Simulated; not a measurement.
Consider the redistribution: `C[SiH2][SiH2]Cl` + `C#[C][GaH][Cl]` → `C#C[SiH2][SiH2]C` + `[Cl][GaH][Cl]`.

Calculated with an electronic-structure code (gas phase, PBE0-D4/def2-TZVP geometries, no zero-point term in ΔE). CBS: MP2 limit from def2 TZ/QZ plus the TZ coupled-cluster correction, frozen cores. This one scheme is used for every species. DFT in def2-TZVPP. For Ga outer-core shells are correlated without core-valence functions, which leaves a few kJ/mol of doubt a bond. Scalar relativity is left out up to krypton. One conformer a species, not always the lowest.

```json
{"level": "PBE0-D4", "ΔE (kJ/mol)": "-29.4"}
{"level": "ωB97M-V", "ΔE (kJ/mol)": "-26.0"}
{"level": "HF/def2-TZVPP", "ΔE (kJ/mol)": "-29.6"}
{"level": "CCSD/CBS(def2)", "ΔE (kJ/mol)": "-23.7"}
```

**Question.** What does CCSD(T)/CBS give? (Estimate.)

**Answer.** The program gave: -23.9 kJ/mol. The listed levels differ from it by -5.5, -2.1, -5.7, 0.2 kJ/mol.

Largest T1 diagnostic among the species: 0.013.

In def2-TZVPP, CCSD(T) changes the Hartree–Fock value by +4.6 kJ/mol (the triples alone add −0.2 kJ/mol) and MP2 changes it by +5.7 kJ/mol.

CCSD(T)/CBS has its own doubt, a few kJ/mol and more with outer-core shells, so smaller differences from it don't rank the levels.

Wall times of runs on species here (4 to 13 atoms): PBE0-D4/def2-TZVPP single point (4 runs), 1.1 to 8.5 s each; PBE0-D4/def2-TZVP vibrational analysis (3 runs), 32 s to 7.8 min each. They ran on 2 to 4 threads of AMD EPYC 7B13 (where recorded). Some hosts were shared with other jobs. The program was a development build.
